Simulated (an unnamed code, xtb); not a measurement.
# C5H7FS: 11 structures ranked

11 gas-phase structures of C5H7FS, from a drawn sample of its isomers (lower ones may exist). Each was relaxed with GFN2-xTB; where two conformers were screened, the lower at r2SCAN-D4/def2-SVP//GFN2-xTB is listed:

A. `CC1=C[C@H](F)CS1`, a singlet
B. `F[C@@H]1C[C@@H]2C[C@@]21S`, a singlet
C. `C=C1CC[C@H](F)S1`, a singlet
D. `F[C@@H]1CCC=CS1`, a singlet
E. `FCC1CC(=S)C1`, a singlet
F. `FC[C@@H]1CC=CS1`, a singlet
G. `CSC1=C[C@H](F)C1`, a singlet
H. `F[C@@H]1[C@H]2CC[C@@]12S`, a singlet
I. `FC[C@@H]1C=CSC1`, a singlet
J. `CC1=CSC[C@@H]1F`, a singlet
K. `FCC1=CCCS1`, a singlet

Task: Make a reasoned guess at their ranking by r2SCAN-D4/def2-SVP//GFN2-xTB single-point energy.

Result: Calculated order at r2SCAN-D4/def2-SVP//GFN2-xTB: A (0.0), C (0.6), J (1.0), D (3.2), F (5.4), K (6.1), I (6.6), E (20.1), G (26.4), B (31.1), H (34.9) kcal/mol. Less than 1 kcal/mol parts A and C; C and J; F and K; K and I, so the order within those pairs means little.

Energies above the lowest of each column, in kcal/mol; the last columns are at r2SCAN-D4/def2-SVP geometries and were run for some of them only (a dash: not run or not comparable):

```
structure  GFN2-xTB  HF/STO-3G  r2SCAN-D4/def2-SVP//GFN2-xTB  r2SCAN-D4/def2-SVP  CCSD(T)/def2-SVP + ΔMP2/def2-TZVPP
        A       0.0        0.0                           0.0                 0.0                                 0.0
        C       2.8        0.5                           0.6                 1.4                                 1.6
        J       0.0        0.0                           1.0                 1.1                                 1.2
        D       4.8        3.2                           3.2                 3.8                                 5.0
        F       3.7        6.6                           5.4                 5.4                                 4.2
        K       3.3        4.6                           6.1                 6.4                                   –
        I       4.0        6.2                           6.6                   –                                   –
        E      13.4       31.4                          20.1                   –                                   –
        G      26.0       31.3                          26.4                   –                                   –
        B      20.9       34.1                          31.1                   –                                   –
        H      23.3       35.9                          34.9                   –                                   –
```

Every level run on A puts it lowest or level with the lowest. CCSD(T)/def2-SVP + ΔMP2/def2-TZVPP orders those it was run on as A (0.0), J (1.2), C (1.6), F (4.2), D (5.0) kcal/mol. Less than 1 kcal/mol parts J and C; F and D, so the order within those pairs means little. Flexible structures stand in one conformer each, not always the lowest. Frequencies (GFN2-xTB) were run for A, C, D, F, J alone. ΔMP2 is the change of the MP2 energy from the smaller to the larger basis.

Over these structures GFN2-xTB departs from r2SCAN-D4/def2-SVP//GFN2-xTB by 3.5 kcal/mol on average once a common shift is removed. The r2SCAN-D4/def2-SVP//GFN2-xTB energy: about 2 s on a shared host (unnamed code, xtb 6.7.1).

Hardware for the timed runs behind this: 4 threads of Arm Neoverse V1. The machines were shared with other jobs. The unnamed code was a development build.
